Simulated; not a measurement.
All-electron atom: Md4.25+ in [Hg] 5f(up 6, down 6) 6p(up 2.75, down 2) (fractional occupations, a model configuration). Method: scalar-relativistic Kohn-Sham, r2SCAN, spin-polarised, spherical densities, finite nucleus; meta-GGA in the generalised Kohn-Sham scheme; Fermi nuclear charge, rms radius 5.89 fm (estimated from 0.836 A^(1/3) + 0.57 fm); computed with a radial shooting solver on a logarithmic mesh with Libxc functionals.

Normalised radial functions P(r) = r R(r), r in bohr:

| r | 5f up | 5f down |
|---|---|---|
| 0.001186 | 0.0000 | 0.0000 |
| 0.001581 | 0.0000 | 0.0000 |
| 0.002126 | 0.0000 | 0.0000 |
| 0.002835 | 0.0000 | 0.0000 |
| 0.003782 | 0.0000 | 0.0000 |
| 0.005085 | 0.0000 | 0.0000 |
| 0.006782 | 0.0001 | 0.0001 |
| 0.009045 | 0.0002 | 0.0002 |
| 0.01206 | 0.0005 | 0.0005 |
| 0.01622 | 0.0014 | 0.0014 |
| 0.02163 | 0.0038 | 0.0038 |
| 0.02885 | 0.0099 | 0.0099 |
| 0.03879 | 0.0250 | 0.0250 |
| 0.05174 | 0.0576 | 0.0579 |
| 0.06901 | 0.1226 | 0.1231 |
| 0.09278 | 0.2381 | 0.2389 |
| 0.1237 | 0.3934 | 0.3948 |
| 0.165 | 0.5385 | 0.5404 |
| 0.2219 | 0.5583 | 0.5602 |
| 0.296 | 0.3262 | 0.3273 |
| 0.3947 | -0.1603 | -0.1611 |
| 0.5307 | -0.7265 | -0.7294 |
| 0.7078 | -1.0512 | -1.0549 |
| 0.9441 | -1.0279 | -1.0297 |
| 1.269 | -0.7634 | -0.7611 |
| 1.693 | -0.4530 | -0.4491 |
| 2.258 | -0.2073 | -0.2051 |
| 3.036 | -0.0649 | -0.0644 |
| 4.049 | -0.0130 | -0.0130 |

5f up: eigenvalue -54.416 eV, 1 radial node at r = 0.363 bohr, <r> = 1.01 bohr, 90 % of the charge inside 1.58 bohr. 5f down: eigenvalue -54.091 eV, 1 radial node at r = 0.363 bohr, <r> = 1.01 bohr, 90 % of the charge inside 1.58 bohr.

Timing: the run behind this took 0.42 s (wall time) on one thread (processor not recorded).
